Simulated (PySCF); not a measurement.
Isomers of C8H15P.

All values: PBE0/pcSseg-1 (PySCF) at GFN2-xTB geometries, gas phase, one conformer each.

Task: Rank by dipole moment, highest first.
A. `[CH3:1][CH:2]([CH3:3])[C:4]1=[CH:5][P:6]1[CH:7]([CH3:8])[CH3:9]` with C1–C2–C4–C5 -146°, C5–P6–C7–C8 -85°
B. `C=CP(C)(C)(C=C)C=C`
C. `[CH3:1][C:2]#[C:3][PH:4][CH2:5][C:6]([CH3:7])([CH3:8])[CH3:9]` with C3–P4–C5–C6 -178°
D. `[CH2:1]=[CH:2][CH2:3][P@@:4](=[CH2:5])([CH3:6])[C:7](=[CH2:8])[CH3:9]` with C1–C2–C3–P4 103°, C2–C3–P4–C5 161°, C3–P4–C7–C8 89°
E. `[CH2:1]=[P:2]1([CH:3]([CH3:4])[CH3:5])[CH2:6][CH:7]=[CH:8][CH2:9]1` with C1–P2–C3–C4 42°, C1–P2–C6–C7 154°, P2–C6–C7–C8 -14°, C7–C8–C9–P2 14°, C1–P2–C9–C8 -137°
F. `C=P12CCC(CC1)CC2`

Result: F (3.74 D), D (3.22 D), E (3.03 D), A (1.90 D), C (1.47 D), B (0.20 D).

Task: Rank by the highest Hirshfeld charge on any atom, lowest value first.
A. `[CH3:1][CH:2]=[C:3]=[P:4][CH2:5][C:6]([CH3:7])([CH3:8])[CH3:9]` with C3–P4–C5–C6 108°
B. `C=CP(C)(C)(C=C)C=C`
C. `[CH2:1]=[P@:2]12[CH2:3][CH2:4][CH2:5][C@H:6]1[CH2:7][CH2:8][CH2:9]2` with C1–P2–C3–C4 -155°, P2–C3–C4–C5 36°, C3–C4–C5–C6 -49°, C4–C5–C6–C7 -77°
D. `[CH2:1]=[CH:2][P:3]([CH3:4])[CH:5]1[CH2:6][CH2:7][CH2:8][CH2:9]1` with C1–C2–P3–C4 29°, C2–P3–C5–C6 -40°, P3–C5–C6–C7 121°, C5–C6–C7–C8 26°, C6–C7–C8–C9 -41°, C7–C8–C9–C5 39°
E. `[CH3:1][C:2]#[C:3][P:4]([CH3:5])[CH2:6][CH:7]([CH3:8])[CH3:9]` with C3–P4–C6–C7 78°, P4–C6–C7–C8 -170°

Result: A (+0.094 e), D (+0.147 e), E (+0.187 e), C (+0.356 e), B (+0.377 e).

Task: Rank by the lowest Hirshfeld charge on any atom, highest value first.
A. `[CH2:1]=[CH:2][CH2:3][P@@:4](=[CH2:5])([CH3:6])[C:7](=[CH2:8])[CH3:9]` with C1–C2–C3–P4 103°, C2–C3–P4–C5 161°, C3–P4–C7–C8 89°
B. `C=CP(C)(C)(C=C)C=C`
C. `[CH3:1][C:2]#[C:3][PH:4][CH2:5][C:6]([CH3:7])([CH3:8])[CH3:9]` with C3–P4–C5–C6 -178°
D. `C1CP2(=C)CCC1CC2`
E. `[CH3:1][CH2:2]/[CH:3]=[P:4]/[CH:5]1[CH2:6][CH2:7][CH2:8][CH2:9]1` with C1–C2–C3–P4 -113°, C3–P4–C5–C6 162°, P4–C5–C6–C7 162°, C5–C6–C7–C8 -26°, C6–C7–C8–C9 1°, C7–C8–C9–C5 24°
F. `[CH3:1][CH:2]([CH3:3])[C:4]1=[CH:5][P:6]1[CH:7]([CH3:8])[CH3:9]` with C1–C2–C4–C5 -146°, C5–P6–C7–C8 -85°

Result: E (-0.116 e), F (-0.127 e), C (-0.144 e), B (-0.215 e), A (-0.326 e), D (-0.341 e).

All values together:

| SMILES | μ (D) | HOMO (eV) | LUMO (eV) | lowest IAO charge (e) | highest IAO charge (e) | lowest Hirshfeld charge (e) | highest Hirshfeld charge (e) |
| --- | --- | --- | --- | --- | --- | --- | --- |
| CC#CP(C)CC(C)C | 1.62 | -6.38 | 0.43 | -0.601 (C) | +0.549 (P) | -0.164 (C) | +0.187 (P) |
| CC(C)(C)P1C=CCC1 | 1.57 | -6.17 | 0.01 | -0.444 (C) | +0.453 (P) | -0.127 (C) | +0.141 (P) |
| CC/C=P/C1CCCC1 | 1.32 | -6.83 | -1.23 | -0.413 (C) | +0.319 (P) | -0.116 (C) | +0.091 (P) |
| C=CP(C)(C)(C=C)C=C | 0.20 | -5.87 | -0.48 | -0.717 (C) | +1.220 (P) | -0.215 (C) | +0.377 (P) |
| CC=C=PCC(C)(C)C | 1.62 | -6.79 | -1.11 | -0.420 (C) | +0.328 (P) | -0.125 (C) | +0.094 (P) |
| C=[P@]12CCC[C@H]1CCC2 | 3.32 | -5.05 | 1.06 | -0.899 (C) | +1.113 (P) | -0.330 (C) | +0.356 (P) |
| CC(C)C1=CP1C(C)C | 1.90 | -6.22 | -0.04 | -0.418 (C) | +0.380 (P) | -0.127 (C) | +0.094 (P) |
| CC#CPCC(C)(C)C | 1.47 | -6.53 | 0.42 | -0.437 (C) | +0.397 (P) | -0.144 (C) | +0.151 (P) |
| C=CP(C)C1CCCC1 | 1.35 | -6.27 | -0.05 | -0.610 (C) | +0.508 (P) | -0.165 (C) | +0.147 (P) |
| C=CC[P@@](=C)(C)C(=C)C | 3.22 | -5.15 | -0.37 | -0.929 (C) | +1.171 (P) | -0.326 (C) | +0.374 (P) |
| C=P1(C(C)C)CC=CC1 | 3.03 | -5.10 | 0.16 | -0.918 (C) | +1.142 (P) | -0.325 (C) | +0.373 (P) |
| C=P12CCC(CC1)CC2 | 3.74 | -5.02 | 0.81 | -0.925 (C) | +1.167 (P) | -0.341 (C) | +0.360 (P) |

Conformers: `[CH3:1][C:2]#[C:3][P:4]([CH3:5])[CH2:6][CH:7]([CH3:8])[CH3:9]` with C3–P4–C6–C7 78°, P4–C6–C7–C8 -170°; `[CH3:1][CH2:2]/[CH:3]=[P:4]/[CH:5]1[CH2:6][CH2:7][CH2:8][CH2:9]1` with C1–C2–C3–P4 -113°, C3–P4–C5–C6 162°, P4–C5–C6–C7 162°, C5–C6–C7–C8 -26°, C6–C7–C8–C9 1°, C7–C8–C9–C5 24°; `[CH3:1][CH:2]=[C:3]=[P:4][CH2:5][C:6]([CH3:7])([CH3:8])[CH3:9]` with C3–P4–C5–C6 108°; `[CH2:1]=[P@:2]12[CH2:3][CH2:4][CH2:5][C@H:6]1[CH2:7][CH2:8][CH2:9]2` with C1–P2–C3–C4 -155°, P2–C3–C4–C5 36°, C3–C4–C5–C6 -49°, C4–C5–C6–C7 -77°; `[CH3:1][CH:2]([CH3:3])[C:4]1=[CH:5][P:6]1[CH:7]([CH3:8])[CH3:9]` with C1–C2–C4–C5 -146°, C5–P6–C7–C8 -85°; `[CH3:1][C:2]#[C:3][PH:4][CH2:5][C:6]([CH3:7])([CH3:8])[CH3:9]` with C3–P4–C5–C6 -178°; `[CH2:1]=[CH:2][P:3]([CH3:4])[CH:5]1[CH2:6][CH2:7][CH2:8][CH2:9]1` with C1–C2–P3–C4 29°, C2–P3–C5–C6 -40°, P3–C5–C6–C7 121°, C5–C6–C7–C8 26°, C6–C7–C8–C9 -41°, C7–C8–C9–C5 39°; `[CH2:1]=[CH:2][CH2:3][P@@:4](=[CH2:5])([CH3:6])[C:7](=[CH2:8])[CH3:9]` with C1–C2–C3–P4 103°, C2–C3–P4–C5 161°, C3–P4–C7–C8 89°; `[CH2:1]=[P:2]1([CH:3]([CH3:4])[CH3:5])[CH2:6][CH:7]=[CH:8][CH2:9]1` with C1–P2–C3–C4 42°, C1–P2–C6–C7 154°, P2–C6–C7–C8 -14°, C7–C8–C9–P2 14°, C1–P2–C9–C8 -137°.

Time and hardware: 12 timed runs behind this (PBE0/pcSseg-1 NMR shielding; inputs of 24 atoms) needed 50 s to 2.7 min of wall time each (median 58 s), on one thread of Arm Neoverse V1 or Intel Xeon 6975P-C (where recorded). Some hosts were shared with other jobs, which can slow a run.
